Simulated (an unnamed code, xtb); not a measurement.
## Ranking isomers of CH7FGeSi

6 gas-phase structures of CH7FGeSi, found in a search over its isomers (lower ones may exist). Each was relaxed with GFN2-xTB:

A. `C[SiH2][GeH2][F]`, a singlet
B. `C[Si@H](F)[GeH3]`, a singlet
C. `F[SiH2][CH2][GeH3]`, a singlet
D. `[CH3][GeH2][SiH2]F`, a singlet
E. `[F][GeH2][CH2][SiH3]`, a singlet
F. `[CH3][Ge@H]([F])[SiH3]`, a singlet

Problem. Estimate their order in r2SCAN-D4/def2-SVP energy at these geometries, lowest first.

Solution. Calculated order at r2SCAN-D4/def2-SVP: B (0.0), C (24.1), D (26.7), A (68.5), F (70.4), E (83.2) kJ/mol. Less than 1 kcal/mol parts C and D; A and F, so the order within those pairs means little.

Energies above the lowest of each column, in kJ/mol; the last columns are at PBE0-D3(BJ)/def2-SVP geometries (a dash: not run or not comparable):

| structure | GFN2-xTB | HF/STO-3G | r2SCAN-D4/def2-SVP | PBE0-D3(BJ)/def2-SVP | CCSD(T)/def2-SVP + ΔMP2/def2-TZVPP |
| --- | --- | --- | --- | --- | --- |
| B | 11.7 | 0.0 | 0.0 | 0.0 | 0.0 |
| C | 33.3 | 38.5 | 24.1 | 27.5 | 13.5 |
| D | 0.0 | 25.4 | 26.7 | 26.1 | 19.7 |
| A | 39.3 | 70.5 | 68.5 | 66.8 | – |
| F | 29.4 | 72.3 | 70.4 | 70.1 | – |
| E | 71.6 | 87.5 | 83.2 | 87.7 | – |

CCSD(T)/def2-SVP + ΔMP2/def2-TZVPP puts B lowest of those it was run on; GFN2-xTB picks D. Flexible structures stand in one conformer each, not always the lowest. Frequencies (PBE0-D3(BJ)/def2-SVP) were run for B, C, D alone. ΔMP2 is the change of the MP2 energy from the smaller to the larger basis.

Over these structures GFN2-xTB departs from r2SCAN-D4/def2-SVP by 17.7 kJ/mol on average once a common shift is removed. The r2SCAN-D4/def2-SVP energy: about 2.2 s on a shared host (unnamed code).

Hardware used for the timed runs behind this: 2 threads of Arm Neoverse V1. The machines were shared, and the unnamed code was a development build.
